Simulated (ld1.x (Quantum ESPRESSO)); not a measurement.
**Building the ultrasoft potential for holmium (PBE, scalar-relativistic).**

| Quantity | Value |
| --- | --- |
| Element | holmium |
| Generator | ld1.x (Quantum ESPRESSO) 7.5 |
| Type | ultrasoft |
| Functional | PBE |
| Relativity | scalar-relativistic |
| Frozen core | [Kr] 4d10 |
| Valence charge | 21 |
| Reference configuration | 4f11 5s2 5p6 5d0 6s2 6p0 |
| Partial waves | 5s (bound): rcut 1.85, rcutus 2.00 bohr; 6s (bound): rcut 1.85, rcutus 2.00 bohr; 5p (bound): rcut 2.30, rcutus 2.65 bohr; 6p (bound, empty): rcut 2.30, rcutus 2.65 bohr; 5d (bound, empty): rcut 2.50, rcutus 2.85 bohr; 5d channel at 3.9 Ry: rcut 2.50, rcutus 2.85 bohr; 4f (bound): rcut 1.10, rcutus 1.20 bohr; 4f channel at 1.6 Ry: rcut 1.10, rcutus 1.20 bohr |
| Local potential | all-electron potential smoothed inside 1.80 bohr (lloc = -1) |
| Core correction | a·sin(br)/r model core inside 0.60 bohr |
| Augmentation charge | PSQ, radius 1.05 bohr |

All-electron outer shells of the reference configuration (PBE, scalar-relativistic, ld1.x):

```csv
shell,level (eV),outermost node (bohr),outermost maximum (bohr)
4p,-302.99,0.27,0.51
4d,-159.15,0.25,0.53
5s,-50.38,0.61,1.14
5p,-25.87,0.66,1.29
6s,-3.79,1.55,3.43
4f,-3.14,–,0.53
6p,-1.15,1.90,4.75
5d,-1.04,0.75,2.11
```

Q: Is the overlap operator S = 1 + Σ q|β⟩⟨β| positive definite (Bessel basis up to 400 Ry)?

A: No: its lowest eigenvalue is -0.356, in the p channel, so the generalised eigenproblem breaks down once the basis is large enough.

Its largest configuration-test error is -5.3 meV (4f11 5s2 5p6 5d0 6s0 6p0). Test run stopped at test 3 of 7 (negative norm?).

The ghost test of this file was not conclusive. Its overlap operator is not positive definite in a basis up to 400 Ry (lowest eigenvalue p -0.36), so the file is unfit for use: the generalised eigenproblem breaks down once the basis is large enough, and its test numbers describe a broken file.

Run time: the calculation behind this took 1.5 s on one thread (processor not recorded).
